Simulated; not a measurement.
Consider the redistribution: `FB1C[Te]1` + `[SiH2]1[SiH2][Se]1` → `B1C[Te]1` + `F[SiH]1[SiH2][Se]1`.

Program: an electronic-structure code. Geometries: PBE0-D4/def2-TZVP. ΔE: electronic, gas phase. CBS: MP2 limit from def2 TZ/QZ plus the TZ coupled-cluster correction, frozen cores. Functionals use def2-TZVPP. Elements past krypton have def2 core potentials. For Se, Te outer-core shells are correlated without core-valence functions, which leaves a few kJ/mol of doubt a bond. Scalar relativity is left out up to krypton.

```tsv
level	ΔE (eV)
r2SCAN-D4	-0.08
MP2/CBS(def2)	-0.18
```

Q: What does CCSD(T)/CBS give? (Best estimate.)

A: The calculation gave: -0.15 eV. The listed levels differ from it by 0.07, -0.03 eV.

Largest T1 diagnostic among the species: 0.018.

At CCSD(T), def2-SVP lies +0.39 eV from the extrapolated value and def2-TZVPP +0.06 eV. Leaving LDA and LC-ωPBE aside and taking each functional with its dispersion term where it has one, the values, not all of them listed here, spread over 0.09 eV, from B2PLYP to PBE-D4. LDA lies +0.05 eV from PBE without D4.

CCSD(T)/CBS has its own doubt, a few kJ/mol and more with outer-core shells, so smaller differences from it don't rank the levels.

Wall-clock times of runs on species here (6 to 7 atoms): PBE-D4/def2-TZVPP single point (4 runs), 2.3 to 16 s each; PBE0-D4/def2-TZVP vibrational analysis (4 runs), 67 s to 6 min each. They ran on 2 threads of various Arm Neoverse and Intel Xeon processors. The hosts were shared, and the program was a development build.
